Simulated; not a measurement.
Reactions of C3H6OZn (`[CH3][Zn][CH2]C=O`).

Computed with an electronic-structure code on PBE0-D4/def2-TZVP structures; ΔE is electronic, products minus reactants. CCSD(T)/CBS is the MP2 limit (def2-TZVPP, def2-QZVPP) plus CCSD(T) − MP2 in def2-TZVPP, frozen cores. This one scheme is used for every species. Functionals use def2-TZVPP. def2 core potentials past Kr. For Br, Ga, Sn outer-core shells are correlated without core-valence functions, which leaves a few kJ/mol of doubt a bond. Scalar relativity is left out up to krypton. One conformer a species, not always the lowest.

| reaction | CCSD(T)/CBS(def2) (eV) |
| --- | --- |
| `[CH3][Zn][CH2]C=O` + `[CH3][SnH]([OH])[SH]` → `C[O][SnH]([CH3])[SH]` + `O=C[CH2][ZnH]` | 0.96 |
| `[CH3][Zn][CH2]C=O` + H₂S → `[CH3][Zn][CH2]S` + `C=O` | 0.72 |
| `[CH3][Zn][CH2]C=O` + HBr → `[CH3][Zn][Br]` + acetaldehyde | ? |
| `[CH3][Zn][CH2]C=O` + `OCO` → `O=CCOCO` + `[CH3][ZnH]` | ? |
| `[CH3][Zn][CH2]C=O` + `C#[C][GaH2]` → `C#[C][GaH][CH3]` + `O=C[CH2][ZnH]` | -0.07 |
| `[CH3][Zn][CH2]C=O` + HBr → `O=CCBr` + `[CH3][ZnH]` | 0.73 |
| `[CH3][Zn][CH2]C=O` + trimethylsilanol → `[CH3][Zn][O][Si](C)(C)C` + acetaldehyde | -0.75 |

**Question.** Fill in the missing values. (Best estimate.)

**Answer.** Computed: `[CH3][Zn][CH2]C=O` + HBr → `[CH3][Zn][Br]` + acetaldehyde: -1.67 eV; `[CH3][Zn][CH2]C=O` + `OCO` → `O=CCOCO` + `[CH3][ZnH]`: +0.97 eV.

Largest T1 diagnostic: 0.016, for `O=C[CH2][ZnH]`.

Wall times of runs on species here: PBE0-D4/def2-TZVP vibrational analysis (11 runs), 2.9 s to 3.1 min each. They ran on 2 to 4 threads of various AMD EPYC, Arm Neoverse and Intel Xeon processors (where recorded), plus one NVIDIA H100 GPU for one of the runs. Some shared hosts and GPUs; development build.
